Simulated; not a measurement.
Spin states of ScO, started linear. Each multiplicity (2, 4) was relaxed separately, from its own PBE0/def2-TZVP geometry; that of the doublet:

```xyz
2

Sc    -0.0167    -0.0104    -0.8238
O      0.0167     0.0104     0.8238
```

Charge 0. Energies are electronic, without zero-point terms. Only these multiplicities were tried. The multiplicity alone is fixed; the spatial state is the one that the search reached.

Which multiplicity is lowest with frozen-core CCSD(T)/def2-TZVP (unrestricted), and by how much?

Doublet < quartet. The doublet lies lowest; the quartet follows 76.1 kcal/mol above it.

```
state    ΔE (kcal/mol)  <S²> of the reference  point group     bonding  Hessian
-------  -------------  ---------------------  -----------  ----------  -------
doublet            0.0                   0.76          C∞v  same bonds  minimum
quartet           76.1                   3.76          C∞v  same bonds  minimum
```

- doublet: Bonds (Å): Sc1–O2 1.685.
- quartet: Bond lengths (Å): Sc1–O2 1.977.

Frozen core orbitals: 6, fewer than the noble-gas cores hold.
